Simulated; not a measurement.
Ts I, 117 electrons, occupied as [Rn] 5f14 6d10 7s1.5 7p5 7d0.5 (fractional occupations, a model configuration).

Method: scalar-relativistic Kohn-Sham, PBE, spin-polarised, spherical densities, finite nucleus; open shells are filled with parallel spins first (spin-orbit coupling, left out, can overturn this in heavy ions); Fermi nuclear charge, rms radius 6.13 fm (estimated from 0.836 A^(1/3) + 0.57 fm); computed with a radial shooting solver on a logarithmic mesh with Libxc functionals.

Energy parts (Ry):
part                        energy
total                 -105776.3731
kinetic                146189.7456
electron-nucleus      -287380.5831
Hartree                 36901.1222
exchange-correlation    -1486.6578

Orbitals (lengths in bohr, moments of r in powers of bohr; <r^-3> diverges for s and p1/2):
orbital  occ.  eigenvalue (Ry)   <1/r>      <r^4>       <r>  <r^-3>
1s up       1        -15969.82   211.7  4.632e-08  0.008966       -
1s down     1        -15969.81   211.7  4.632e-08  0.008966       -
2s up       1        -3327.854   49.91  5.446e-06   0.03774       -
2s down     1        -3327.853   49.91  5.446e-06   0.03774       -
2p up       3        -2412.632   33.37  7.365e-06   0.03921  144500
2p down     3        -2412.631   33.37  7.365e-06   0.03921  144500
3s up       1        -902.6823   17.51  0.0001966   0.09922       -
3s down     1        -902.6811   17.51  0.0001966   0.09922       -
3p up       3        -660.1159   13.09  0.0003175    0.1105   38800
3p down     3        -660.1147   13.09  0.0003175    0.1105   38800
3d up       5        -526.6648   11.66  0.0002612    0.1026    3164
3d down     5        -526.6637   11.66  0.0002612    0.1026    3164
4s up       1        -264.7470   7.609   0.003645    0.2115       -
4s down     1        -264.7454   7.609   0.003645    0.2115       -
4p up       3        -186.4409   5.985   0.006332    0.2416   11490
4p down     3        -186.4391   5.985   0.006332    0.2416   11490
4d up       5        -135.7875   5.322   0.007743    0.2499   888.9
4d down     5        -135.7856   5.322   0.007742    0.2499   888.9
4f up       7        -90.57791   4.944   0.006835    0.2361   208.5
4f down     7        -90.57612   4.944   0.006834    0.2361   208.5
5s up       1        -72.66881   3.621    0.05085    0.4142       -
5s down     1        -72.66604   3.621    0.05085    0.4142       -
5p up       3        -46.30156   2.891    0.09753    0.4853    3398
5p down     3        -46.29874   2.891    0.09751    0.4853    3398
5d up       5        -27.51401   2.477     0.1620    0.5439   236.2
5d down     5        -27.51039   2.477     0.1620    0.5439   236.2
6s up       1        -15.41528   1.695     0.7787    0.8215       -
6s down     1        -15.40885   1.695     0.7782    0.8215       -
5f up       7        -10.57292   2.067     0.3243    0.6251   43.10
5f down     7        -10.56837   2.067     0.3241    0.6250   43.10
6p up       3         -7.84512   1.298      1.939     1.024   770.0
6p down     3         -7.83634   1.299      1.929     1.023   771.0
6d up       5         -2.55671  0.9632      6.523     1.346   37.40
6d down     5         -2.53194  0.9674      6.391     1.340   37.78
7s up       1         -2.05776  0.6985      21.51     1.856       -
7s down   0.5         -2.00332  0.7017      21.35     1.850       -
7p up       3         -0.65513  0.4620      110.8     2.723   87.79
7p down     2         -0.59615  0.4580      117.3     2.751   86.04
7d up     0.5         -0.03238  0.1240      38850     10.73  0.2912

The highest occupied level is 7d up at -0.441 eV. The electron density at the nucleus is 6.518e+07 e/bohr^3 (large components only).

The calculation behind this took 0.43 s (wall time) on one thread (processor not recorded).
